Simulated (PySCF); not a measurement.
C4H10As (SMILES CC(C)(C)[AsH]), doublet, at a GFN2-xTB geometry. Base run: B3LYP/STO-3G run with PySCF.

Here is a job for PySCF.
```python
from pyscf import gto, scf, dft

mol = gto.M(
    atom='''
C    -0.659116    1.094364    1.466045
C    -0.609162   -0.098294    0.515164
C    -0.387921   -1.379234    1.314757
C    -1.925377   -0.195770   -0.250488
As    0.888826    0.147258   -0.814419
H    -1.474908    0.981344    2.181343
H    -0.817252    2.021435    0.913614
H     0.273351    1.181449    2.023715
H    -0.349482   -2.245147    0.652664
H    -1.199359   -1.531966    2.027626
H     0.548639   -1.329483    1.870143
H    -1.907955   -1.042779   -0.937472
H    -2.100280    0.711444   -0.830181
H    -2.763902   -0.329540    0.433571
H     1.949336    0.197330    0.267941
''',
    basis='sto-3g',
    charge=0,
    spin=1,
    verbose=4,
)

mf = dft.UKS(mol)
mf.xc = 'b3lyp'
mf.kernel()
mo_i, mo_e, stable_i, stable_e = mf.stability(internal=True, external=False, return_status=True, nroots=6, tol=1e-6)
print('internally stable:', stable_i, ' externally stable:', stable_e)
if not stable_i:
    umf = mf.copy()
    umf.scf_summary = {}
    umf.kernel(umf.make_rdm1(mo_i, mf.mo_occ))
mf.analyze()
```

The bond that is stretched is that between atoms 10 and 3. A test that says stable can miss a lower solution.

The base run was repeated with changes; each row names its change, and settings that it needs were set with it.

```
change       ΔE vs base (kcal/mol)  <S^2>  E after following the instability (Eh)  <S^2> there                      stability test says
-----------  ---------------------  -----  --------------------------------------  -----------  ---------------------------------------
base                         0.000  0.752                                       -            -  internally stable (external not tested)
bond × 1.25                  20.36  0.752                                       -            -  internally stable (external not tested)
bond × 1.5                   58.53  0.752                                       -            -  internally stable (external not tested)
bond × 1.8                   102.9  0.770                             -2366.95856         0.90                     internal instability
bond × 2.2                   147.3  0.754                             -2366.91253         1.53                     internal instability
bond × 3.0                   139.6  1.748                                       -            -  internally stable (external not tested)
```

On stretching, the SCF can end on different states; <S^2> shows the spin contamination of each.
